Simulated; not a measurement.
Reactions of ClGeH5O2Si (`[OH][Ge]([OH])([SiH3])[Cl]`).

Gas-phase electronic energies from the program, PBE0-D4/def2-TZVP geometries. CCSD(T)/CBS is the MP2 limit (def2-TZVPP, def2-QZVPP) plus CCSD(T) − MP2 in def2-TZVPP, frozen cores. This one scheme is used for every species. No spin–orbit coupling; open shells (•) take unrestricted orbitals. For Ge outer-core shells are correlated without core-valence functions, which leaves a few kJ/mol of doubt a bond. Scalar relativity is left out up to krypton. Each species was taken in one conformer, which may not be the lowest.

Question: Order these by ΔE at CCSD(T)/CBS, lowest first. (Best estimate.)
A. `[OH][Ge]([OH])([SiH3])[Cl]` + H₂ → `[OH][GeH]([OH])[Cl]` + SiH₄
B. `[OH][Ge]([OH])([SiH3])[Cl]` + H₂S → `[OH][Ge]([OH])([SH])[Cl]` + SiH₄
C. `[OH][Ge]([OH])([SiH3])[Cl]` → `[OH][Ge]([OH])[Cl]`• + `[SiH3]`•
D. `[OH][Ge]([OH])([SiH3])[Cl]` + GeH₄ → `[OH][Ge]([OH])([SiH3])[GeH3]` + HCl
E. `[OH][Ge]([OH])([SiH3])[Cl]` → `[OH][Ge][OH]` + `[SiH3]Cl`
F. `[OH][Ge]([OH])([SiH3])[Cl]` + HCl → `[OH][Ge]([OH])([Cl])[Cl]` + SiH₄
G. `[OH][Ge]([OH])([SiH3])[Cl]` + CH₄ → `[CH3][Ge]([OH])([OH])[Cl]` + SiH₄
H. `[OH][Ge]([OH])([SiH3])[Cl]` + `O=C(O)O` → `O=C(O)O[SiH3]` + `[OH][GeH]([OH])[Cl]`

Answer: H (-0.63 eV), F (-0.48 eV), B (-0.26 eV), A (+0.01 eV), G (+0.17 eV), E (+0.53 eV), D (+0.70 eV), C (+3.40 eV).

Largest T1 diagnostic: 0.015, for `[OH][Ge][OH]`.

Wall times of runs on species here (2 to 13 atoms): PBE0-D4/def2-TZVPP single point (18 runs), 0.05 to 5.5 s each on 2 to 4 threads, plus one NVIDIA H100 GPU for one of the runs; PBE0-D4/def2-TZVP vibrational analysis (16 runs), 0.15 s to 3.6 min each on 2 to 4 threads. They ran on various AMD EPYC and Arm Neoverse processors (where recorded). Some hosts and some GPUs were shared with other jobs. The program was a development build.
